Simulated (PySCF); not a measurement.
Someone meant to run LC-WPBE/6-31+G*, TDA (PySCF) on H$_{3}$BO$_{2}$, singlet, geometry from GFN2-xTB.

Input for PySCF:
```python
from pyscf import gto, scf, dft, tdscf

mol = gto.Mole()
mol.atom = '''
    B    -0.33169512   -0.26876305   -0.22808242
    H    -1.12792963   -0.94802686   -0.76364509
    O    -0.26213846    1.01332706   -0.60980555
    H     0.40272690    1.52262177   -0.14231393
    O     0.50626068   -0.71322713    0.74182176
    H     0.43070059   -1.63157908    0.99024152
'''
mol.basis = '6-31+g*'
mol.verbose = 3
mol.build()

mf = dft.RKS(mol)
mf.xc = 'lc_wpbe'
mf.kernel()
td = mf.TDA()
td.nstate = 5
td.kernel()
td.analyze()
```

What the program printed (banner, timings and long lists left out):

```
converged SCF energy = -177.090264660842
<class 'pyscf.tdscf.rks.TDA'> does not have attributes  nstate
Excitation energies (eV)
[8.72027687 9.07916355 9.11097827]

** Singlet excitation energies and oscillator strengths **
Excited State   1:      8.72028 eV    142.18 nm  f=0.0012
Excited State   2:      9.07916 eV    136.56 nm  f=0.0192
Excited State   3:      9.11098 eV    136.08 nm  f=0.0116
```

Question: What went wrong, and how is it mended?

Answer: td.nstate is no attribute, so the default of three states ran. The run ends without an error and gives excitation energies of 8.72, 9.08, 9.11 eV, where the correct input gives 8.72, 9.08, 9.11, 9.29, 9.75 eV. Mend: td.nstates.
```diff
 td = mf.TDA()
-td.nstate = 5
+td.nstates = 5
 td.kernel()
```
